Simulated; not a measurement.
System: hydroxy(trimethoxy)silane, C₃H₁₀O₄Si, charge 0, multiplicity 1. 
Structure (B3LYP-D3(BJ)/def2-TZVP minimum search):
```
Si
O 1 1.6268
C 2 1.4205 1 124.93
H 3 1.0897 2 107.95 1 -175.21
H 3 1.0922 4 109.15 2 -120.71
H 3 1.0933 4 108.83 5 -118.80
O 1 1.6289 2 106.73 3 48.52
C 7 1.4206 1 124.71 2 -171.80
H 8 1.0897 7 107.96 1 175.11
H 8 1.0922 9 109.16 7 120.78
H 8 1.0935 9 108.82 10 118.69
O 1 1.6292 2 107.29 3 171.66
C 12 1.4216 1 124.22 2 -48.91
H 13 1.0896 12 107.94 1 178.38
H 13 1.0921 14 109.20 12 120.68
H 13 1.0935 14 108.84 15 118.73
O 1 1.6370 2 114.56 3 -69.69
H 17 0.9601 1 117.22 2 -82.16
```

Wanted: atomisation energy (electronic, to ground-state atoms), in eV. Correlated levels leave the core frozen unless marked. UHF or UKS for open shells. No spin-orbit coupling. Non-relativistic unless marked X2C. The coupled-cluster limit lacks core correlation, which all-electron functionals hold. Basis-set limits of correlation are two-point, X^-3; Hartree-Fock from the larger set. [CCSD(T)-MP2]/basis is that difference in the basis named.

| level | program | atomisation energy (eV) |
|---|---|---|
| PBE/def2-TZVPD | unnamed code | 76.20 |
| BLYP-D3(BJ)/def2-TZVPD | unnamed code + dftd3 | 75.18 |
| BLYP/def2-TZVPD | unnamed code | 74.37 |
| B97M-V/def2-TZVPD | unnamed code | 75.29 |
| B3LYP-D4/def2-TZVPD | unnamed code + dftd4 | 75.29 |
| PBE0/def2-SVP | unnamed code | 74.65 |
| PBE0-D4/def2-TZVP | unnamed code + dftd4 | 75.12 |

Estimate the value at RI-MP2/CBS(aug-cc-pV(T+d)Z,aug-cc-pV(Q+d)Z)+[CCSD(T)-MP2]/aug-cc-pV(T+d)Z as computed with an electronic-structure code.

75.83 eV, so PBE0-D4/def2-TZVP differs from it by -0.71 eV.
